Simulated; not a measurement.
(Cl2Al-mu-NCS)2 (Al₂C₂S₂N₂Cl₄), relaxed as a singlet with RKS PBE0-D4/def2-SVP, starting from the GFN2-xTB geometry. Force threshold 0.03 eV/Å.

Start:

```xyz
12

Al   -0.037   -1.024   -1.023
Cl    1.242   -2.550   -0.688
Cl   -1.353   -0.666   -2.511
N    -0.960   -0.647    0.683
C    -1.837   -1.228    1.296
S    -2.949   -1.959    2.071
Al    0.059    1.008    1.039
Cl    1.392    0.592    2.498
Cl   -1.199    2.562    0.761
N     0.951    0.655   -0.689
C     1.805    1.252   -1.320
S     2.886    2.005   -2.117
```

```json
{"step": "1", "energy (eV)": "-89954.9741", "largest force component (eV/Å)": "1.807", "SCF passes": "18"}
{"step": "2", "energy (eV)": "-89955.3154", "largest force component (eV/Å)": "0.631", "SCF passes": "20"}
{"step": "3", "energy (eV)": "-89955.3406", "largest force component (eV/Å)": "0.201", "SCF passes": "22"}
{"step": "4", "energy (eV)": "-89955.3436", "largest force component (eV/Å)": "0.029", "SCF passes": "23"}
```

Force components are those of the run's own axes.

End:

```xyz
12

Al   -0.040   -1.015   -1.018
Cl    1.206   -2.691   -0.871
Cl   -1.344   -0.818   -2.645
N    -0.929   -0.632    0.667
C    -1.812   -1.217    1.286
S    -2.927   -1.955    2.066
Al    0.056    1.004    1.029
Cl    1.371    0.774    2.641
Cl   -1.177    2.693    0.914
N     0.929    0.632   -0.667
C     1.790    1.233   -1.301
S     2.877    1.992   -2.101
```

By distances, no bond broke or formed. The bond that changes most is Al1–Cl3, from 2.02 to 2.09 Å (atoms count from 1).

No frequencies were taken in this run, so the end may be a saddle point.

Run time 26 s (4 threads of Arm Neoverse V2 on a shared host).
